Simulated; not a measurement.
At LIII, 33 electrons, occupied as [Ar] 3d10 4s2 4p3. All-electron calculation, Dirac Kohn-Sham, relativistic LDA (MacDonald-Vosko exchange, VWN5 correlation), spin-unpolarised, spherical densities, finite nucleus; open shells fill j = l - 1/2 first; Fermi nuclear charge, rms radius 5.5391 fm. Program: a radial shooting solver on a logarithmic mesh with Libxc functionals.

Normalised radial functions P(r) = r R(r) (large component), r in bohr:

r            4s1/2
0.0009576   0.2553
0.001362    0.3230
0.001952    0.4028
0.002797    0.4875
0.003977    0.5622
0.005701    0.6048
0.008171    0.5716
0.01162     0.4134
0.01665     0.0794
0.02387    -0.4025
0.03394    -0.8348
0.04865    -0.8555
0.06973    -0.1153
0.09915     0.9993
0.1421      1.2002
0.2037     -0.3940
0.2896     -2.0134
0.4151     -1.6167
0.595      -0.4243
0.8461     -0.0316

4s1/2: eigenvalue -3337.3 eV, 3 radial nodes at r = 0.0178, 0.0724, 0.190 bohr, <r> = 0.325 bohr, 90 % of the charge inside 0.460 bohr.

Cost: the run behind this took 0.06 s on one thread (processor not recorded).
